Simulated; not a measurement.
An input meant for B4H10⁻, that is arachno-B4H10 with one electron more (charge -1, doublet; with a point charge).

```yaml
crystal:
  periodic: [false, false, false]
  atoms:
    - {symbol: B, position_ang: [0.168255, 0.929829, 1.077397]}
    - {symbol: B, position_ang: [-0.493266, -0.697817, 0.518399]}
    - {symbol: B, position_ang: [-0.484724, -0.371956, -1.296292]}
    - {symbol: B, position_ang: [0.970999, -0.144322, -0.187957]}
    - {symbol: H, position_ang: [0.693017, 0.925366, 2.161726]}
    - {symbol: H, position_ang: [-0.438443, -1.753348, 1.082192]}
    - {symbol: H, position_ang: [-0.450107, -1.353570, -1.993718]}
    - {symbol: H, position_ang: [1.921639, -0.861237, -0.056305]}
    - {symbol: H, position_ang: [-1.028758, 0.194318, 1.251951]}
    - {symbol: H, position_ang: [1.238257, 1.051251, 0.158353]}
    - {symbol: H, position_ang: [-1.458643, -0.662730, -0.310802]}
    - {symbol: H, position_ang: [0.808349, 0.194201, -1.404388]}
    - {symbol: H, position_ang: [-0.389574, 1.940307, 0.712819]}
    - {symbol: H, position_ang: [-1.057001, 0.609728, -1.713367]}
basis:
  gaussian: {orbitals: cc-pVDZ, point_charges: [{charge: 2.00, position_ang: [4.664, -0.961, 0.647]}]}
total_charge: -1
magnetization: {spin_polarized: true, initial_magnetization: 1}
hamiltonian: {xc: {name: LC-wPBE}}
outputs: {forces: true}
```

```sh
$ dft run in.yaml --threads 4 --pin off --events-out ev --progress --plain --max-ram 3916MiB
```

It prints (some lines left out):

```
Error: YAML parse error: error: line 23 column 1: unknown field `outputs`, expected one of crystal, accuracy, basis, kpoints, hamiltonian, magnetization, projection, total_charge, correlation, batch, efield, external_charges, scf, relax, neb, saddle, md, ramp, phonons, dielectric, real_time, elastic, magnetic_configurations, gw, evaluate, workflow, output, checkpoint, execution
21 | magnetization: {spin_polarized: true, initial_magnetization: 1}
22 | hamiltonian: {xc: {name: LC-wPBE}}
23 | outputs: {forces: true}
```

Question: What is wrong with this run?

Answer: The input holds a key that doesn't belong there. The input was rejected before any iteration.

The calculation behind this (14 atoms in its input) lasted 0.05 s of wall time on 4 threads of Arm Neoverse V2. The host was shared, and the program was a development build.
